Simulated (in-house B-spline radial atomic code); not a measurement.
Whole-atom quantities along the 57-electron series, configuration [Kr] 4d10 4f11. Computed with an all-electron radial atomic-structure program (B-spline basis): non-relativistic Hartree-Fock, average of the configuration, point nuclei.

For ions that NIST doesn't list, the configuration is carried over from the isoelectronic series.

This level leaves out relativity, spin-orbit splitting included, which matters for heavy ions.

| ion | Z | E/Z² (Eh) | Σ<r²> (bohr²) | n(0)/Z³ (bohr⁻³) | Lamb diamagnetic shielding (ppm) | repulsion over attraction |
| --- | --- | --- | --- | --- | --- | --- |
| Bi26+ | 83 | -2.8743 | 6.0658 | 0.71829 | 9730.42 | 0.12961 |
| Po27+ | 84 | -2.8845 | 5.8244 | 0.7186 | 9869.57 | 0.12846 |
| At28+ | 85 | -2.8945 | 5.598 | 0.7189 | 10008.7 | 0.12732 |
| Rn29+ | 86 | -2.9044 | 5.3854 | 0.7192 | 10147.8 | 0.12619 |
| Fr30+ | 87 | -2.914 | 5.1854 | 0.71949 | 10286.9 | 0.12508 |
| Ra31+ | 88 | -2.9235 | 4.9969 | 0.71977 | 10425.9 | 0.12398 |
| Ac32+ | 89 | -2.9328 | 4.819 | 0.72005 | 10565 | 0.1229 |
| Th33+ | 90 | -2.942 | 4.6509 | 0.72033 | 10704 | 0.12183 |
| Pa34+ | 91 | ? | ? | ? | ? | ? |
| U35+ | 92 | -2.9598 | 4.3412 | 0.72086 | 10982 | 0.11974 |
| Np36+ | 93 | -2.9685 | 4.1983 | 0.72112 | 11120.9 | 0.11872 |
| Pu37+ | 94 | -2.977 | 4.0626 | 0.72138 | 11259.9 | 0.11771 |
| Am38+ | 95 | -2.9854 | 3.9336 | 0.72163 | 11398.8 | 0.11671 |
| Cm39+ | 96 | -2.9936 | 3.8109 | 0.72188 | 11537.7 | 0.11573 |
| Bk40+ | 97 | -3.0017 | 3.694 | 0.72212 | 11676.7 | 0.11476 |
| Cf41+ | 98 | ? | ? | ? | ? | ? |
| Es42+ | 99 | -3.0175 | 3.4764 | 0.72259 | 11954.5 | 0.11287 |
| Fm43+ | 100 | -3.0252 | 3.3749 | 0.72283 | 12093.3 | 0.11194 |
| Md44+ | 101 | -3.0327 | 3.278 | 0.72305 | 12232.2 | 0.11102 |
| No45+ | 102 | -3.0402 | 3.1853 | 0.72328 | 12371.1 | 0.11012 |
| Lr46+ | 103 | ? | ? | ? | ? | ? |
| Rf47+ | 104 | -3.0547 | 3.0116 | 0.72371 | 12648.8 | 0.10836 |
| Db48+ | 105 | -3.0618 | 2.9302 | 0.72393 | 12787.7 | 0.1075 |
| Sg49+ | 106 | -3.0687 | 2.8521 | 0.72414 | 12926.5 | 0.10664 |

Question: Fill in the row of Pa34+.

Answer: E/Z² (Eh): -2.951; Σ<r²> (bohr²): 4.4918; n(0)/Z³ (bohr⁻³): 0.7206; Lamb diamagnetic shielding (ppm): 10843; repulsion over attraction: 0.12078.

Question: Fill in the row of Cf41+.

Answer: E/Z² (Eh): -3.0097; Σ<r²> (bohr²): 3.5827; n(0)/Z³ (bohr⁻³): 0.72236; Lamb diamagnetic shielding (ppm): 11815.6; repulsion over attraction: 0.11381.

Question: Fill in the row of Lr46+.

Answer: E/Z² (Eh): -3.0475; Σ<r²> (bohr²): 3.0966; n(0)/Z³ (bohr⁻³): 0.7235; Lamb diamagnetic shielding (ppm): 12510; repulsion over attraction: 0.10923.

Question: With what power of Z does the column «Σ<r²> (bohr²)» change over this range?

Answer: A fit of the logarithm of its size against log Z from Z = 83 to 106 has slope -3.07. Unscreened non-relativistic hydrogenic orbitals would give -2.

Cost: 24 timed runs behind this took 0.05 to 0.19 s of wall time each (median 0.09 s), on one thread (processor not recorded).
